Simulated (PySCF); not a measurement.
## Structure elucidation problem

An unknown has the formula C$_{5}$H$_{8}$Cl$_{4}$Si. Its calculated NMR data are:

¹H NMR (300 MHz, computed): δ 7.76 (s, 1H), 6.31 (s, 1H), 4.22 (s, 3H), 2.19 (s, 3H).

¹³C{¹H} NMR (computed): δ 166.0 (C), 135.3 (C), 83.8 (CH), 83.1 (CH), 22.2 (CH3).

Computed data (PySCF): NMR shieldings at PBE0/pcSseg-1/GIAO, structure optimised with GFN2-xTB. Gas phase, equivalent nuclei averaged, one computed conformer, no relativistic terms.

References, each an isolated molecule treated in the same way: TMS for ¹H and ¹³C.

Question: What is the structure?

Answer: 
- Rings plus π bonds: 1 (no ring in the answer).
- 5 carbon signals for 5 carbons: no two carbons are equivalent.
- Carbon types of the structure: 2 × C, 2 × CH, 1 × CH3, leaving 3 H on heteroatoms.
- δC 166.0, 135.3: fully substituted alkene carbon.
- δC 83.8, 83.1: allylic sp3 CH bonded to 2 Cl; 2 electronegative neighbours deshield it.
- δC 22.2: allylic methyl carbon; aliphatic region, no heteroatom directly attached.
- δH 7.76, 6.31: hydrogen on an allylic sp3 CH bonded to 2 Cl; its carbon carries Cl, hence the downfield position.
- δH 4.22: hydrogen on a silicon bonded to C.
- δH 2.19: hydrogen on an allylic methyl carbon; allylic position.

The compound is SMILES C/C(=C(\[SiH3])C(Cl)Cl)C(Cl)Cl.

The data come from this structure; uniqueness wasn't tested.

Carbons that carry Cl, above all several Cl atoms, come out too deshielded, partly because spin–orbit coupling is missing. Shifts are as computed. Against solution values, carbons near 30 ppm lie about +3 ppm off and those near 130 ppm about +5 ppm; carbons on Cl a further +6 ppm. Of 1309 compounds with measured shifts, 239 miss one by over three times the rms of a fit or turn the order of signals round; such compounds aren't used in these exercises. Multiplicities follow the n + 1 count of equivalent neighbours, as no J values were calculated; m marks all less simple cases, F and P coupling included.

Cost: the PBE0/pcSseg-1 NMR shielding run behind this (18 atoms in its input) took 2 min on one thread of Arm Neoverse N1, with a peak memory of 1.2 GiB. The host was shared with other jobs.
